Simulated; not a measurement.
This triplet is an excited state, 1.01 eV above the relaxed singlet at the level frozen-core CCSD(T)/6-31g // B3LYP-D3(BJ)/def2-TZVP.

Level of theory: B3LYP-D3(BJ)/def2-TZVP run with an electronic-structure code. No frequencies were computed at this level.

Input:
```yaml
crystal:
  periodic: [false, false, false]
  atoms:
    - { symbol: B, position_ang: [0.369352, 1.270855, 0.136145] }
    - { symbol: C, position_ang: [1.247353, 0.01996, 0.008335] }
    - { symbol: C, position_ang: [0.396305, -1.115588, -0.116482] }
    - { symbol: C, position_ang: [-0.933524, -0.732712, -0.082606] }
    - { symbol: C, position_ang: [-1.044019, 0.679657, 0.066694] }
    - { symbol: H, position_ang: [0.692917, 2.384071, 0.256294] }
    - { symbol: H, position_ang: [2.319489, -0.105451, 0.00123] }
    - { symbol: H, position_ang: [0.73795, -2.132782, -0.222575] }
    - { symbol: H, position_ang: [-1.768023, -1.411296, -0.158749] }
    - { symbol: H, position_ang: [-2.017802, 1.143287, 0.111714] }
basis:
  gaussian: { orbitals: def2-tzvp }
hamiltonian:
  xc: b3lyp
  dispersion: d3bj
relax:
  max_steps: 150
magnetization:
  spin_polarized: true
  initial_magnetization: 2
```

Output:

```
Functional definition: B3LYP
1109 factors; their error is unknown
mean field evaluation 1: about -4896.4177 eV, gradient 4.1e1 eV
mean field evaluation 2: about -4891.5093 eV, gradient 5.1e1 eV
mean field evaluation 4: about -4904.9863 eV, gradient 1.4e0 eV
mean field evaluation 8: about -4905.0001 eV, gradient 6.1e-2 eV
mean field evaluation 16: about -4904.9787 eV, gradient 2.7e-4 eV
mean field -4904.97872541 eV, -180.2546434449 hartree, gradient 5.8e-6 eV, S^2 2.005393; 0 other end points of the search recorded, 0 dependent functions left out
reference -4904.97897784 eV, -180.2546527213 hartree; 18, 16 occupied and 167, 169 virtual orbitals, 1109 factors
relax step   1: F+E_penalty+E_count = -4905.35212116 eV  Δ(F+E_penalty+E_count) = +0.000e0 eV  max|allowed force component| = 5.355e-1 eV/Å  Δτ_max = 0.0000 Å  (34 SCF iters, accepted)
these checks for a lower state are left out or cut short: starts, cluster_reference, orbital_swaps, neighbouring_geometries, increment
1109 factors; their error is unknown
mean field -4904.99407809 eV, -180.2552076454 hartree, gradient 1.9e-5 eV, S^2 2.005481; 0 other end points of the search recorded, 0 dependent functions left out
reference -4904.99433113 eV, -180.2552169445 hartree; 18, 16 occupied and 167, 169 virtual orbitals, 1109 factors
relax step   2: F+E_penalty+E_count = -4905.36677996 eV  Δ(F+E_penalty+E_count) = -1.466e-2 eV  max|allowed force component| = 1.610e-1 eV/Å  Δτ_max = 0.0153 Å  (37 SCF iters, accepted)
these checks for a lower state are left out or cut short: starts, cluster_reference, orbital_swaps, neighbouring_geometries, increment
1109 factors; their error is unknown
mean field evaluation 32: about -4904.9963 eV, gradient 1.5e-5 eV
mean field -4904.99628916 eV, -180.2552889008 hartree, gradient 1.5e-5 eV, S^2 2.005528; 0 other end points of the search recorded, 0 dependent functions left out
reference -4904.99654248 eV, -180.2552982101 hartree; 18, 16 occupied and 167, 169 virtual orbitals, 1109 factors
relax step   3: F+E_penalty+E_count = -4905.36868005 eV  Δ(F+E_penalty+E_count) = -1.900e-3 eV  max|allowed force component| = 1.237e-2 eV/Å  Δτ_max = 0.0073 Å  (39 SCF iters, accepted)
these checks for a lower state are left out or cut short: starts, cluster_reference, orbital_swaps, neighbouring_geometries, increment
1109 factors; their error is unknown
mean field -4904.99631364 eV, -180.2552898004 hartree, gradient 1.3e-5 eV, S^2 2.005529; 0 other end points of the search recorded, 0 dependent functions left out
reference -4904.99656696 eV, -180.2552991097 hartree; 18, 16 occupied and 167, 169 virtual orbitals, 1109 factors
relax step   4: F+E_penalty+E_count = -4905.36871249 eV  Δ(F+E_penalty+E_count) = -3.244e-5 eV  max|allowed force component| = 3.334e-3 eV/Å  Δτ_max = 0.0019 Å  (37 SCF iters, accepted)
1109 factors; their error is unknown
mean field evaluation 64: about -4904.9963 eV, gradient 3.7e-5 eV
mean field -4904.99631364 eV, -180.2552898004 hartree, gradient 1.2e-5 eV, S^2 2.005529; 1 other end points of the search recorded, 0 dependent functions left out
reference -4904.99656696 eV, -180.2552991097 hartree; 18, 16 occupied and 167, 169 virtual orbitals, 1109 factors
Total energy: -4905.36896581 eV, -180.2689845149 hartree
Atom 0 at     0.369175     1.270189     0.136584 Å, force    -0.000847    -0.002913    -0.000259 eV/Å
Atom 1 at     1.255856     0.017175     0.008191 Å, force     0.000482     0.003334     0.000505 eV/Å
Atom 2 at     0.394877    -1.125415    -0.117411 Å, force    -0.001422    -0.001676    -0.000306 eV/Å
Atom 3 at    -0.937576    -0.741791    -0.083492 Å, force     0.000306    -0.002191     0.000004 eV/Å
Atom 4 at    -1.052695     0.681820     0.067013 Å, force     0.001390     0.003101     0.000225 eV/Å
Atom 5 at     0.698870     2.404542     0.258545 Å, force     0.000440     0.001511     0.000195 eV/Å
Atom 6 at     2.333152    -0.090439     0.002355 Å, force    -0.001440    -0.000168    -0.000154 eV/Å
Atom 7 at     0.728836    -2.149260    -0.224336 Å, force     0.000781    -0.000275    -0.000023 eV/Å
Atom 8 at    -1.769159    -1.430067    -0.160730 Å, force    -0.000805     0.000180    -0.000018 eV/Å
Atom 9 at    -2.021338     1.163247     0.113281 Å, force     0.001115    -0.000904    -0.000170 eV/Å
Dipole moment:    -0.105497    -0.362976    -0.039015 e Å
```

Cost: about 30 core-seconds (a rough figure).
